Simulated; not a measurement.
A set of 12 reactions (ligand exchange), with CCSD(T)/CBS values in kJ/mol:

| reaction | ΔE |
| --- | --- |
| `BOBF` + `[OH][GeH2][F]` → `B[O][GeH2][F]` + `OBF` | -23.9 |
| `N[Si@@H](F)O[Si@@H](N)F` + `[OH][SnH3]` → `N[SiH](F)[O][SnH3]` + `N[SiH](O)F` | -10.8 |
| `[SiH3]O[SiH2]BS` + `N[SiH3]` → `[SiH3]N[SiH2]O[SiH3]` + `BS` | -88.1 |
| `O[AsH][SiH3]` + `NN` → `NN[SiH3]` + `O[AsH2]` | -15.8 |
| `C[CH2][SnH3]` + `CCS` → `CC[S][SnH3]` + `CC` | -82.9 |
| `[AlH2][CH](S)[GeH3]` + `C[SiH](N)Cl` → `C[SiH](Cl)[NH][AlH2]` + `S[CH2][GeH3]` | -95.7 |
| `CS[Si]O[SiH3]` + `S[SiH2]Cl` → `[SiH3]S[SiH2]Cl` + `CS[Si]O` | 28.2 |
| `BCBr` + `[OH][GaH2]` → `B[O][GaH2]` + `CBr` | -111.6 |
| `[SiH3][SiH2][GeH3]` + `O=C(O)O` → `O=C(O)O[SiH3]` + `[SiH3][GeH3]` | -73.6 |
| `C[SiH2][Si](F)(F)F` + `BN` → `BN[SiH2]C` + `F[SiH](F)F` | -54.0 |
| `B[SiH2]C#N` + `O[SiH](S)Cl` → `BO[SiH](S)Cl` + `N#C[SiH3]` | -150.0 |
| `[OH][Mg][O][SiH3]` + `[OH][Al]([O][SiH3])[O][SiH3]` → `[SiH3][O][Al]([O][SiH3])[O][SiH3]` + `[OH][Mg][OH]` | 16.4 |

Program: an electronic-structure code. Geometries: PBE0-D4/def2-TZVP. ΔE: electronic, gas phase. CCSD(T)/CBS is the MP2 limit (def2-TZVPP, def2-QZVPP) plus CCSD(T) − MP2 in def2-TZVPP, frozen cores. This one scheme is used for every species. DFT in def2-TZVPP. B3LYP here is the variant with VWN-RPA as its local correlation; programs differ in this. def2 core potentials past Kr. For As, Br, Ga, Ge, Mg, Sn outer-core shells are correlated without core-valence functions, which leaves a few kJ/mol of doubt a bond. Scalar relativity is left out up to krypton. One conformer a species, not always the lowest. Close contacts that the SMILES don't draw, and that count in the energies: Br···B 2.32 Å in `BCBr`.

Give the mean, mean absolute and largest difference (level minus CCSD(T)/CBS, kJ/mol) for: PBE-D4, r2SCAN-D4, PBE0-D4, B3LYP-D4, ωB97M-V, B2PLYP, r2SCAN, PBE0, B3LYP, MP2/def2-TZVPP, SCS-MP2/def2-TZVPP, CCSD(T)/def2-TZVPP, MP2/def2-QZVPP, CCSD/CBS(def2). (An estimate is asked.)

Computed: 
```
             level  mean  mean absolute  largest
            PBE-D4   7.1           10.4     27.7
         r2SCAN-D4   1.5            3.3     10.7
           PBE0-D4   4.6            7.3     19.6
          B3LYP-D4  -0.9            4.8    -13.2
           ωB97M-V  -1.5            2.3     -5.6
            B2PLYP  -1.9            3.9    -11.7
            r2SCAN   1.6            3.2     10.5
              PBE0   5.0            6.7     18.3
             B3LYP  -0.1            5.0    -15.5
    MP2/def2-TZVPP  -3.2            3.6     -9.4
SCS-MP2/def2-TZVPP  -4.2            6.1    -10.7
CCSD(T)/def2-TZVPP  -0.6            2.3      5.4
    MP2/def2-QZVPP  -3.1            3.2     -9.4
    CCSD/CBS(def2)  -0.8            1.9     -5.2
```

The largest T1 diagnostic in the set is 0.016, for `B[O][GaH2]` (customary mark 0.02).

CCSD(T)/CBS is a level of theory with its own doubt, and the functionals carry their triple-zeta basis error, so these figures describe this set and don't rank the functionals.

Wall times of runs on species here (5 to 16 atoms): PBE-D4/def2-TZVPP single point (48 runs), 0.6 to 12 s each on 2 to 8 threads, plus one NVIDIA H100 GPU for 2 of the runs; B3LYP-D4/def2-TZVPP single point (48 runs), 0.75 to 28 s each on 2 to 8 threads, plus one NVIDIA H100 GPU for 2 of the runs; B97M-V/def2-TZVPP single point (40 runs), 1.8 to 33 s each on 2 to 8 threads, plus one NVIDIA H100 GPU for one of the runs; MP2/def2-QZVPP single point (34 runs), 5.5 to 37 s each on 2 to 8 threads, plus one NVIDIA H100 GPU for 4 of the runs; PBE0-D4/def2-TZVP relaxation (48 runs), 2.7 s to 4 min each on 2 to 8 threads, plus one NVIDIA H100 GPU for 5 of the runs; PBE0-D4/def2-TZVP vibrational analysis (39 runs), 8 s to 4.8 min each on 2 to 8 threads, plus one NVIDIA H100 GPU for 2 of the runs. They ran on various AMD EPYC, Arm Neoverse and Intel Xeon processors (where recorded). Some hosts and some GPUs were shared, and the program was a development build.
